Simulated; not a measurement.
Basis sets compared for Au(CO)(OMe) (C₂H₃AuO₂). Total charge 0; singlet. Geometry r2SCAN-D4/def2-SVP. The program on 4 threads of Arm Neoverse V1 on a shared host; times are rough, and most runs start from earlier orbitals.

```xyz
8

Au    1.007    0.700    0.420
C     2.820    1.124    0.285
O     3.937    1.323    0.138
O    -0.870    0.280    0.586
C    -1.560   -0.656   -0.195
H    -1.581   -0.391   -1.272
H    -2.608   -0.699    0.153
H    -1.145   -1.681   -0.115
```

In the def2 sets Au takes a core potential; there is no spin–orbit coupling.

Binding counts from free atoms (Au doublet, C triplet, O triplet, H doublet) in the same basis, without a counterpoise term.

```
           level  functions  energy (Eh)  HOMO (eV)  LUMO (eV)  binding per atom (eV)  wall time
 PBE-D4/def2-SVP        103    -363.8283      -5.57      -2.80                   4.29     0.85 s
PBE0-D4/def2-SVP        103    -363.7689      -6.81      -2.02                   4.08      1.1 s
```

(1) Estimate the rows for PBE-D4/def2-TZVP (with forces), PBE0-D4/def2-TZVP.

Answers

(1) 
```json
{"level": "PBE-D4/def2-TZVP (with forces)", "functions": "182", "energy (Eh)": "-364.1086", "HOMO (eV)": "-5.75", "LUMO (eV)": "-2.88", "binding per atom (eV)": "4.26", "wall time": "1.9 s"}
{"level": "PBE0-D4/def2-TZVP", "functions": "182", "energy (Eh)": "-364.0489", "HOMO (eV)": "-6.98", "LUMO (eV)": "-2.05", "binding per atom (eV)": "4.07", "wall time": "1.9 s"}
```
